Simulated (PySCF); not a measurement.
C3H10ClNSi (SMILES CCN(C)[SiH2]Cl), singlet, geometry from GFN2-xTB, with bond 16-6 at 1.8 times its length.

Here is a job for PySCF.
```python
from pyscf import gto, scf, mcscf
import numpy

mol = gto.Mole()
mol.atom = '''
    Si    1.032488   -0.162283    0.599026
    Cl    1.311342   -1.514353   -0.865202
    N    -0.218706    0.894793    0.091298
    C    -0.442933    2.124387    0.814427
    C    -1.359396    0.454611   -0.685558
    C    -2.482317   -0.152433    0.153987
    H     2.234592    0.654905    0.736234
    H     0.780279   -0.934590    1.823103
    H     0.497334    2.477933    1.229847
    H    -0.834034    2.884566    0.134304
    H    -1.152593    1.999864    1.638513
    H    -1.744105    1.315082   -1.245048
    H    -1.011869   -0.288503   -1.405532
    H    -3.290682   -0.481725   -0.493591
    H    -2.107903   -1.009016    0.709858
    H    -3.197855    1.156081    1.421503
'''
mol.basis = 'sto-3g'
mol.charge = 0
mol.spin = 0
mol.verbose = 3
mol.build()

mf = scf.RHF(mol)
mf.kernel()
mc = mcscf.CASSCF(mf, 8, 8)
mc.fix_spin_(ss=0.0)
mc.kernel()
occ = numpy.linalg.eigvalsh(mc.fcisolver.make_rdm1(mc.ci, mc.ncas, mc.nelecas))[::-1]
ss = mc.fcisolver.spin_square(mc.ci, mc.ncas, mc.nelecas)[0]
print('natural occupations', occ.round(4), ' <S^2>', round(ss, 4))
```

Q: What does this run give for the number of basis functions, SCF-reference dipole moment, SCF-reference HOMO-LUMO gap, SCF-reference Mulliken (on the basis functions themselves) charges in atom order, total energy, natural occupations of the active orbitals?

A: 
The number of basis functions is 48, the SCF-reference dipole moment is 2.27 D and the SCF-reference HOMO-LUMO gap is 13.25 eV. The SCF-reference Mulliken (on the basis functions themselves) charges in atom order comes out as Si1 0.98, Cl2 -0.40, N3 -0.48, C4 -0.08, C5 -0.02, C6 -0.09, H7 -0.14, H8 -0.14, H9 0.06, H10 0.06, H11 0.05, H12 0.06, H13 0.08, H14 0.06, H15 0.05, H16 -0.05 and the total energy comes out as -911.957020 Ha. The natural occupations of the active orbitals is 1.99, 1.98, 1.97, 1.72, 0.28, 0.02, 0.02, 0.02.

Q: Roughly what does it cost on one core?

A: about 19 core-seconds (a rough figure).
